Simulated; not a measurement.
Gd3+, 61 electrons, occupied as [Kr] 4d10 4f7 5s1 5p6 6s1 (not the ground configuration). Method: Dirac Kohn-Sham, PBEsol, spin-unpolarised, spherical densities, finite nucleus; open shells fill j = l - 1/2 first; Fermi nuclear charge, rms radius 5.1569 fm; computed with a radial shooting solver on a logarithmic mesh with Libxc functionals.

Spin-orbit splittings of the eigenvalues, e(l+1/2) - e(l-1/2), with zeta = 2 splitting/(2l+1) and mean radii in bohr:

shell  occ.  splitting (eV)  zeta (eV)  <r> j=l-1/2  <r> j=l+1/2
2p        6           695.4      463.6      0.07747      0.08431
3p        6           142.6      95.09       0.2337       0.2467
3d       10           31.09      12.44       0.2188       0.2228
4p        6           31.77      21.18       0.5650       0.5946
4d       10           5.744      2.298       0.6302       0.6407
4f        7          0.7767     0.2219       0.8286       0.8383
5p        6           4.794      3.196        1.442        1.522

Run time: the run behind this took 0.2 s (wall time) on one thread (processor not recorded).
